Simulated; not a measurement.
Reaction (redistribution): `C[SiH](C)[AlH][NH2]` + `[AlH2][NH][AlH2]` → `[NH2][AlH][AlH2]` + `C[SiH](C)[NH][AlH2]`

Program: an electronic-structure code. Geometries: PBE0-D4/def2-TZVP. ΔE: electronic, gas phase. CBS: MP2 limit from def2 TZ/QZ plus the TZ coupled-cluster correction, frozen cores. Functionals use def2-TZVPP. B3LYP here is the variant with VWN-RPA as its local correlation; programs differ in this. One conformer a species, not always the lowest.

```json
{"level": "B3LYP-D4", "ΔE (kcal/mol)": "8.3"}
{"level": "B2PLYP", "ΔE (kcal/mol)": "8.5"}
{"level": "PBE0", "ΔE (kcal/mol)": "7.7"}
{"level": "B3LYP", "ΔE (kcal/mol)": "8.4"}
{"level": "HF/def2-QZVPP", "ΔE (kcal/mol)": "5.2"}
{"level": "MP2/def2-QZVPP", "ΔE (kcal/mol)": "8.6"}
{"level": "SCS-MP2/def2-QZVPP", "ΔE (kcal/mol)": "8.0"}
{"level": "CCSD/CBS(def2)", "ΔE (kcal/mol)": "7.0"}
```

**Question.** What does CCSD(T)/CBS give? (Estimate.)

**Answer.** The program gave: +7.5 kcal/mol. The listed levels differ from it by 0.8, 1.0, 0.2, 0.9, -2.3, 1.1, 0.5, -0.5 kcal/mol.

Largest T1 diagnostic among the species: 0.012.

From PBE to PBE0 (25 % exact exchange), in def2-TZVPP and without D4, ΔE moves by −0.9 kcal/mol. In def2-TZVPP, CCSD(T) changes the Hartree–Fock value by +2.3 kcal/mol (the triples alone add +0.5 kcal/mol) and MP2 changes it by +3.4 kcal/mol.

CCSD(T)/CBS has its own doubt, a few kJ/mol and more with outer-core shells, so smaller differences from it don't rank the levels.

Wall times of runs on species here (8 to 15 atoms): PBE0-D4/def2-TZVPP single point (4 runs), 2.2 to 4.7 s each; MP2/def2-QZVPP single point (4 runs), 10 to 39 s each; PBE0-D4/def2-TZVP relaxation (4 runs), 11 to 67 s each; CCSD(T)/def2-TZVPP single point (4 runs), 14 s to 21 min each. They ran on 2 to 4 threads of various AMD EPYC, Arm Neoverse and Intel Xeon processors. The hosts were shared, so the times are rough. The program was a development build.
